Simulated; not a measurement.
Basis sets compared for [closo-1-(OMe)B7H6]2- (CH₉B₇O²⁻). The state is a singlet with charge -2. Geometry PBE-D4/def2-SVPD. The program on 4 threads of Intel Xeon Platinum 8259CL on a shared host; times are rough, and most runs start from earlier orbitals.

```xyz
18

B     0.953    0.572   -0.842
B     0.887    0.665    0.829
B    -0.405   -0.338   -0.006
B    -1.616    1.008   -0.128
B    -0.699    0.943    1.270
B    -0.034    1.929   -0.117
B    -0.593    0.792   -1.434
H     1.970    0.384   -1.509
H     1.848    0.557    1.590
O    -0.638   -1.786    0.066
C     0.510   -2.559    0.185
H     1.212   -2.422   -0.679
H     0.228   -3.640    0.237
H     1.103   -2.308    1.105
H    -2.830    1.199   -0.187
H    -1.124    1.071    2.418
H     0.155    3.143   -0.178
H    -0.926    0.789   -2.619
```

A multiply charged anion in the gas phase is held together partly by the finite basis. At PBE-D4/def2-SVPD, PBE-D4/def2-TZVPD, PBE0-D4/def2-SVPD, PBE0-D4/def2-TZVPD the highest occupied level of the charge -2 singlet lies above zero (up to 3.43 eV). The electron is either unbound and held by the finite basis, or the level is raised by self-interaction error.

| level | functions | energy (Eh) | HOMO (eV) | LUMO (eV) | wall time |
| --- | --- | --- | --- | --- | --- |
| PBE-D4/def2-SVPD | 255 | -292.1473 | 3.43 | 6.17 | 6.5 s |
| PBE0-D4/def2-SVPD | 255 | -292.2003 | 2.40 | 6.74 | 8 s |

(1) Estimate the rows for PBE-D4/def2-TZVPD, PBE0-D4/def2-TZVPD.

## Answers

(1) 
```tsv
level	functions	energy (Eh)	HOMO (eV)	LUMO (eV)	wall time
PBE-D4/def2-TZVPD	417	-292.4380	3.39	5.47	11 s
PBE0-D4/def2-TZVPD	417	-292.4888	2.39	5.94	18 s
```
